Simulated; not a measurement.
Species: Es II. Configuration: [Rn] 5f11 7s1. Method: scalar-relativistic Kohn-Sham, PBE, spin-polarised, spherical densities, finite nucleus; open shells are filled with parallel spins first (spin-orbit coupling, left out, can overturn this in heavy ions); Fermi nuclear charge, rms radius 5.85 fm (estimated from 0.836 A^(1/3) + 0.57 fm); computed with a radial shooting solver on a logarithmic mesh with Libxc functionals.

Unscreened Slater integrals over Kohn-Sham orbitals (cm^-1). They are taken over the spin-up orbitals.

integral    value
F0(7s,7s)   56382
F0(7s,5f)   71387
G3(7s,5f)  4004.4
F0(7s,6p)   69136
G1(7s,6p)  7312.2
F0(7s,6s)   70815
G0(7s,6s)  2612.1
F0(5f,5f)  175970
F2(5f,5f)   85971
F4(5f,5f)   55766
F6(5f,5f)   40827
F0(5f,6p)  137890
F2(5f,6p)   59686
G2(5f,6p)   39183
G4(5f,6p)   28681
F0(5f,6s)  162100
G3(5f,6s)   50098
F0(6p,6p)  121650
F2(6p,6p)   66145
F0(6p,6s)  134550
G1(6p,6s)   81385
F0(6s,6s)  154680

Derived for the open shells (J is the average intra-shell exchange parameter used in DFT+U). 5f: F4/F2 = 0.649, F6/F2 = 0.475, J = (286 F2 + 195 F4 + 250 F6)/6435 = 7097 cm^-1.

The run behind this took 0.39 s of wall time on one thread (processor not recorded).
